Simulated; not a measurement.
Problem. Spin polarisation of the 3d9 shell in Cu2+. Start: [Ar] 3d(up 4.5, down 4.5); electrons of 3d are moved from spin down to spin up, other shells keep equal spins. Method: scalar-relativistic Kohn-Sham, PBE, spin-polarised, spherical densities, point nucleus; computed with a radial shooting solver on a logarithmic mesh with Libxc functionals. Estimate the energy gained and the exchange splitting at a moment of 1 Bohr magnetons.

Solution. At moment 1 the spin-polarisation energy is -0.262 eV and the 3d exchange splitting 1.048 eV, that is 1.048 eV per Bohr magneton; E = -I m^2/4 would give I = 1.048 eV.

Cost: of two timed runs behind this, the shorter needed 0.2 s of wall time and the longer 0.21 s, on one thread (processor not recorded).
